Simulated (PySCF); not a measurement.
FGeH5SSi.
Atom-mapped SMILES: `[F:1][GeH2:2][S:3][SiH3:4]` (hydrogens: H5, H6 on Ge2; H7, H8, H9 on Si4)

Cartesian coordinates in Å at the PBE0-D3(BJ)/def2-SVP level; atoms count from 1:
```
atom  x, y, z in Å
F1     1.6206    1.4531   -0.5443
Ge2    1.7914   -0.0755    0.2820
S3     0.0623   -0.2608    1.6462
Si4   -1.4634    0.3331    0.2363
H5     1.7706   -1.1336   -0.8286
H6     3.0739   -0.0232    1.1187
H7    -1.5583    1.8140    0.1212
H8    -2.7414   -0.2161    0.7702
H9    -1.1664   -0.2616   -1.1007
```

Computed with PySCF at PBE0/pcSseg-1, non-relativistic, on one gas-phase PBE0-D3(BJ)/def2-SVP geometry that isn't relaxed in the solvent. The solvent is an IEF-PCM continuum (cavity from Bondi-type radii × 1.2). The model holds no explicit solvent molecules, cavitation or dispersion. Spin–orbit coupling is left out although an atom past zinc is present.

```
run  E − E(gas) (kJ/mol)  HOMO (eV)  HOMO–LUMO gap (eV)  dipole (D)
gas                 0.00      -7.76                7.37        1.41
  P               -13.56      -7.74                7.54        1.87
  Q               -11.29      -7.73                7.51        1.78
```

Question: The runs were made in acetonitrile and tetrahydrofuran. Which run belongs to which solvent?

Answer: P = acetonitrile, Q = tetrahydrofuran. The dielectric constants are 7.426 (tetrahydrofuran), 35.69 (acetonitrile), and the energy falls further as ε rises. In this model the ground state sees the solvent through ε alone.

Question: How constant is the ratio of the lowering to (ε − 1)/(2ε + 1)?

Answer: 
```tsv
solvent	(ε − 1)/(2ε + 1)	E − E(gas) (kJ/mol)	ratio (kJ/mol)	polarisation term (kJ/mol)
tetrahydrofuran	0.405	-11.29	-27.9	-12.69
acetonitrile	0.479	-13.56	-28.3	-15.63
```

The ratio changes by +1.6 % in size from tetrahydrofuran to acetonitrile. The polarisation term is half the interaction of the solute with the induced surface charges.

Timing: 3 timed runs behind this (PBE0/pcSseg-1 NMR shielding; inputs of 9 atoms) took 25 to 46 s of wall time each, on one thread of Intel Xeon at 2.5 GHz. The hosts were shared, so the times are rough.
